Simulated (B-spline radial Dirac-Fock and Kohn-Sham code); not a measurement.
Model: multi-electron Dirac-Fock with separately optimised hole states, Breit and Lamb-shift corrections added in first order. Program: a radial B-spline solver. Free atoms and ions in their tabulated ground configurations, energies from the vacuum level.

**Question.** Order these levels by binding energy, lowest first.
A. Ru⁷⁺ 4p3/2
B. Nb⁴⁺ 3d3/2
C. Th⁷⁺ 5d3/2
D. Po³⁺ 5p1/2
E. Lr⁷⁺ 6p3/2
F. Zn⁷⁺ 3s

**Answer.** E (122.0 eV), A (158.1 eV), D (171.9 eV), C (182.4 eV), B (263.9 eV), F (304.5 eV).

Values without a named source are computed, but for edge energies of neutral atoms, which are taken from tables.
